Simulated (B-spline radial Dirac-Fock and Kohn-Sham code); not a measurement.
## Po⁶²⁺: eigenvalues, ΔSCF and the reference

System: Po⁶²⁺ in the configuration [Ar] 3d4.

The density-functional columns are spherical, spin-unpolarised Dirac-Kohn-Sham results without Breit or QED terms: −ε is minus the orbital energy of the initial state and ΔSCF the difference of two total energies. The reference in the last column comes from ΔSCF Dirac-Fock with Breit, self-energy and vacuum polarisation, finite nucleus, configuration average. All numbers are from a radial finite-basis atomic code, in eV; a selection of levels is shown. For the 1s level of heavy atoms much of the gap between ΔSCF and the reference is the Breit and QED part, -538.0 eV here; for other levels the error of the functional can be larger.

```
level   LDA −ε  LDA ΔSCF  Dirac-Fock
    K  97481.5   98200.6     97670.1
   L1  21169.7   21342.1     21372.6
   L2  20569.4   20781.6     20712.5
   L3  18088.2   18269.0     18253.4
   M1   8011.4    8083.4      8112.6
   M2   7767.2    7844.1      7835.3
   M3   7142.1    7212.4      7214.4
 M4,5   6701.5    6782.2      6776.7
```

Values without a named source are computed, but for edge energies of neutral atoms, which are taken from tables.
